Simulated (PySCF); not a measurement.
CH7ClOSi2. Atoms are numbered in the order given.

```xyz
12

Si    -2.5339     0.7907    -0.2912
C     -0.9340     0.1048    -1.0899
O     -0.3635    -0.9492    -0.3052
Si     0.7998    -0.7324     0.8714
Cl     2.4423     0.2712     0.0672
H     -3.1046     1.8747    -1.1667
H     -2.2212     1.3591     1.0657
H     -3.5386    -0.3156    -0.1371
H     -1.1759    -0.3115    -2.0921
H     -0.2013     0.9266    -1.2658
H      1.2016    -2.1046     1.2976
H      0.3102     0.1095     2.0128
```
Charge 0, spin multiplicity 1.

Geometry: PBE-D3(BJ)/def2-SVP. This is a generated structure with no PubChem entry under its InChIKey; it may be hypothetical. The values are those of a single conformer.

Calculation: PBE/def2-TZVP (PySCF).

ESP charges are fitted to the potential on shells at 1.4 to 2.0 van der Waals radii. Atomic charges (e):

```
atom  ESP fit  Löwdin    IAO  meta-Löwdin  Mulliken
----  -------  ------  -----  -----------  --------
Si1      0.23     ___   0.54         0.41      0.13
C2      -0.15   -0.48  -0.33        -0.22     -0.17
O3      -0.21    0.07  -0.60        -0.57     -0.29
Si4      0.17     ___   0.96         0.84      0.41
Cl5     -0.12    0.20  -0.32        -0.30     -0.23
H6      -0.07   -0.03  -0.10        -0.07     -0.02
H7      -0.05   -0.03  -0.10        -0.07     -0.02
H8      -0.05   -0.03  -0.10        -0.07     -0.01
H9       0.12     ___   0.16         0.13      0.13
H10      0.11     ___   0.14         0.11      0.12
H11      0.02     ___  -0.11        -0.08     -0.01
H12      0.01     ___  -0.14        -0.10     -0.02
```

**Question.** What belongs in the gaps? (Estimate from the structure and the level; the computed values follow.)

**Answer.** 
- Si1, Löwdin: 0.24
- Si4, Löwdin: -0.14
- H9, Löwdin: 0.13
- H10, Löwdin: 0.13
- H11, Löwdin: -0.03
- H12, Löwdin: -0.04

Computed Mayer and Wiberg (Löwdin basis) orders of the bonds:
```json
[
 {"bond": "Si1–C2", "Mayer": "1.00", "Wiberg": "1.19"},
 {"bond": "C2–O3", "Mayer": "0.94", "Wiberg": "1.46"},
 {"bond": "O3–Si4", "Mayer": "1.22", "Wiberg": "1.60"},
 {"bond": "Si4–Cl5", "Mayer": "1.15", "Wiberg": "1.82"},
 {"bond": "Si1–H6", "Mayer": "0.94", "Wiberg": "0.95"},
 {"bond": "Si1–H7", "Mayer": "0.94", "Wiberg": "0.95"},
 {"bond": "Si1–H8", "Mayer": "0.95", "Wiberg": "0.96"},
 {"bond": "C2–H9", "Mayer": "0.93", "Wiberg": "0.88"},
 {"bond": "C2–H10", "Mayer": "0.93", "Wiberg": "0.87"},
 {"bond": "Si4–H11", "Mayer": "0.93", "Wiberg": "0.94"},
 {"bond": "Si4–H12", "Mayer": "0.91", "Wiberg": "0.94"}
]
```
